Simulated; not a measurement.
Charge is removed step by step from the 6p3/2 level of Fm+, starting from [Hg] 5f12 6p(1/2: 2, 3/2: 4) 7s1. Method: Dirac Kohn-Sham, BLYP, spin-unpolarised, spherical densities, point nucleus; open shells fill j = l - 1/2 first; computed with a radial shooting solver on a logarithmic mesh with Libxc functionals.

| removed (e) | E - E(0) (eV) | eigenvalue (eV) | E minus straight line (eV) |
|---|---|---|---|
| 0 | 0.000 | -28.329 | 0.000 |
| 0.125 | 3.626 | -29.693 | -0.615 |
| 0.25 | 7.424 | -31.075 | -1.058 |
| 0.375 | 11.396 | -32.474 | -1.328 |
| 0.5 | 15.543 | -33.888 | -1.421 |
| 0.625 | 19.868 | -35.318 | -1.337 |
| 0.75 | 24.373 | -36.761 | -1.073 |
| 0.875 | 29.059 | -38.219 | -0.628 |
| 1 | 33.928 | -39.690 | 0.000 |

Removing the whole electron costs 33.928 eV by Delta-SCF, against 28.329 eV from minus the eigenvalue at the starting occupation. Slater's transition state (half an electron removed) gives 33.888 eV. Integrating minus the eigenvalue over the occupation (Janak's theorem) gives 33.928 eV. The mean slope of the eigenvalue, de/dn, is 11.4 eV per electron.

Cost: 9 timed runs behind this took 0.22 to 0.24 s of wall time each (median 0.23 s), on one thread (processor not recorded).
